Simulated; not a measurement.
`C#C[SiH2][GeH3]` and `C#C[SiH3]` differ in one atom or group.

PBE0-D4/def2-TZVP geometries, multiplicity 1.

Scalar relativity is left out up to krypton.

```json
{"property": "size of the dipole moment (ωB97M-V/def2-TZVPP) / D", "`C#C[SiH2][GeH3]`": "0.47"}
{"property": "HOMO–LUMO gap (PBE/def2-TZVPP) / eV", "`C#C[SiH2][GeH3]`": "5.49"}
{"property": "size of the dipole moment (PBE/def2-TZVPP) / D", "`C#C[SiH2][GeH3]`": "0.39"}
{"property": "HOMO–LUMO gap (B3LYP/def2-TZVPP) / eV", "`C#C[SiH2][GeH3]`": "7.08"}
{"property": "HOMO energy (ωB97M-V/def2-TZVPP) / eV", "`C#C[SiH2][GeH3]`": "-9.89"}
{"property": "LUMO energy (PBE/def2-TZVPP) / eV", "`C#C[SiH2][GeH3]`": "-1.24"}
```

Task: Give the same properties after the change, and the shifts. (Estimate.)

Result: the program gave:
```csv
property,`C#C[SiH3]`,shift
size of the dipole moment (ωB97M-V/def2-TZVPP) / D,0.43,-0.04
HOMO–LUMO gap (PBE/def2-TZVPP) / eV,6.05,0.56
size of the dipole moment (PBE/def2-TZVPP) / D,0.38,-0.01
HOMO–LUMO gap (B3LYP/def2-TZVPP) / eV,7.77,0.69
HOMO energy (ωB97M-V/def2-TZVPP) / eV,-10.57,-0.68
LUMO energy (PBE/def2-TZVPP) / eV,-1.06,0.18
```

With PBE0 the HOMO falls by 0.49 eV and the LUMO rises by 0.23 eV, so the gap widens by about 0.72 eV. PBE moves the HOMO by -0.38 eV and ωB97M-V by -0.68 eV. The zero-point energy changes by -41.7 kJ/mol with -9 modes. Dipoles are sizes alone; their direction can turn.

B3LYP here is the variant with VWN-RPA as its local correlation; programs differ in this.

Positive LUMOs are unbound, so they and the gaps depend on the basis.

Wall-clock times of runs on species here (7 to 10 atoms): PBE0-D4/def2-TZVPP single point (2 runs), 0.85 to 4.7 s each; B97M-V/def2-TZVPP single point (2 runs), 2.4 to 7.5 s each; wB97M-V/def2-TZVPP single point (2 runs), 3.2 to 18 s each; PBE0-D4/def2-TZVP relaxation (2 runs), 4.9 to 28 s each; PBE0-D4/def2-TZVP vibrational analysis (2 runs), 29 s to 2 min each. They ran on 2 to 4 threads of Arm Neoverse N1 (where recorded). Some hosts were shared with other jobs. The program was a development build.
